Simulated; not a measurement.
The structure below was handed to an optimiser as a first guess. Hydrogen selenide (intended: SMILES [SeH2]), bond Se1-H3 stretched by 0.9 A.

```xyz
3

Se    -0.2062     0.8806     0.0318
H     -1.2447    -0.1092     0.0064
H      1.4508    -0.7714    -0.0381
```
Charge 0, spin multiplicity 1.

Method: frozen-core CCSD(T)/def2-TZVP, restricted as run.

After 8 energy evaluations the energy has fallen by 2.44 eV and the intended bonds are there. Against the start: Newly counted as bonds: Se1–H3 (2.34 → 1.47 Å). The end point (C2v): minimum.

Final geometry:
```xyz
3

Se     0.0980     0.6749     0.0223
H     -1.0880    -0.1870     0.0025
H      0.9900    -0.4879    -0.0247
```

Bonds are judged by distance (1.2 times the sum of covalent radii, 1.32 for bridging hydrogen, 1.5 where pieces are held stiffly; atoms across a flat four-ring of two O, N, S or halogen bridges, and doubly bridged s-block atoms, are not joined).
